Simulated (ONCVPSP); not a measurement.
## What one change does to a pseudopotential (radon (Rn), ONCV)

| Item | Value |
| --- | --- |
| Element | Rn (Z = 86) |
| Generator | ONCVPSP 4.0.1 |
| Type | optimised norm-conserving Vanderbilt (ONCV) |
| Functional | PBE |
| Relativity | scalar-relativistic |
| Frozen core | [Kr] 4d10 4f14 |
| Valence charge | 26 |
| Reference configuration | 5s2 5p6 5d10 6s2 6p6 |
| Partial waves | 5s+6s: rc 1.05 bohr, ncon 3, nbas 7, qcut 9.2 1/bohr, 2 projectors; 5p+6p: rc 1.10 bohr, ncon 3, nbas 6, qcut 10.3 1/bohr, 2 projectors; 5d: rc 1.15 bohr, ncon 4, nbas 9, qcut 8.4 1/bohr, 2 projectors, debl 2.8 Ha |
| Local potential | polynomial inside 1.05 bohr (lpopt 5, dvloc0 6 Ha) |
| Core correction | Teter function, fcfact 5.25, rcfact 1.35 |

All-electron outer shells of the reference configuration (PBE, scalar-relativistic, ld1.x):

```csv
shell,level (eV),outermost node (bohr),outermost maximum (bohr)
4d,-519.33,0.18,0.36
4f,-216.66,–,0.32
5s,-201.65,0.42,0.72
5p,-127.78,0.45,0.81
5d,-46.27,0.48,0.94
6s,-21.88,0.90,1.64
6p,-7.71,1.04,2.06
```

Change: s: rc 1.5.

Cutoffs: the cutoffs (Ha) at which the residual kinetic energy of the hardest occupied pseudo-wave falls to 1 and 0.1 mHa per electron; they do not see the model core or the augmentation charge, which bear on the density cutoff. Errors are all-electron minus pseudo energies relative to the spin-unpolarised reference configuration.

Q: What does the change do?

A: The potential gets softer (46 Ha and 128 Ha → 46 Ha and 58 Ha); the errors of the 4 common tests hardly move; neither file shows a bound ghost. A larger radius leaves more room for a smooth pseudo-wave, so fewer plane waves are needed.

| quantity | base | changed |
| --- | --- | --- |
| cutoff, loose | 46 Ha | 46 Ha |
| cutoff, tight | 128 Ha | 58 Ha |
| loose cutoff by channel | s 40 Ha, p 46 Ha, d 30 Ha | s 29 Ha, p 46 Ha, d 30 Ha |
| bound ghosts | none | none |
| GHOST(+) flags under 300 eV | none | none |
| error for 5s2 5p6 5d10 6s2 6p5, meV [ΔE 11.75 eV] | -4.4 | -4.4 |
| error for 5s2 5p6 5d10 6s2 6p4, meV [ΔE 32.13 eV] | -13 | -13 |
| error for 5s2 5p6 5d10 6s2 6p3, meV [ΔE 61.84 eV] | -27 | -26 |
| error for 5s2 5p6 5d10 6s2 6p2, meV [ΔE 101.43 eV] | -47 | -45 |
| p: phases at 1.12 bohr within 0.05 rad from the reference energy up to (Ha; the scan ends near 5) | to the end of the scan | to the end of the scan |
| d: phases at 1.17 bohr within 0.05 rad from the reference energy up to (Ha; the scan ends near 5) | to the end of the scan | to the end of the scan |
| rms error of d²Exc/dni dnj with the model core, mHa | 0.96 | 1.69 |

Cost: of two timed runs behind this, the shorter took 5.6 s of wall time and the longer 5.7 s, on one thread (processor not recorded).
